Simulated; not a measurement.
A made-up structure of C2HSSi, doublet:

```
5
angstrom
C -0.2827 0.8351 0.0692
Si -0.7245 -0.0899 1.7633
C 0.2275 -0.5915 -0.1130
S 1.0196 -1.9278 -1.0206
H -0.2400 1.7741 -0.6989
```

It is relaxed with PBE-D4/def2-SVP and then PBE0-D4/def2-TZVP. Atoms count as bonded within 1.22 times the sum of their covalent radii (H–H: 0.88 Å). The end point is not checked to be a true minimum.

Q: Does its bonding change? (Judge from chemistry; the calculation decides.)

A: Computed: No: no bond forms or breaks.

Where it ends: The first stage lowers the energy by 1.43 eV in 8 steps. It ends as C₂HSSi ([S][C]1[CH][Si]1):
C1  (-0.252, 0.746, 0.062)
Si2  (-0.647, -0.080, 1.574)
C3  (0.203, -0.528, -0.101)
S4  (0.910, -1.721, -0.911)
H5  (-0.214, 1.584, -0.624)
(Å)

Labels in which every atom is bracketed show which atoms are joined, not bond orders.

For scale, one of the runs: PBE0-D4/def2-TZVP relaxation, 142 basis functions, launched by `dft run in.yaml --threads 2 --pin off --events-out ev --progress --plain --max-ram 4352MiB`. The run took about 38 s on 2 CPU threads of an Arm Neoverse V1 (shared host).
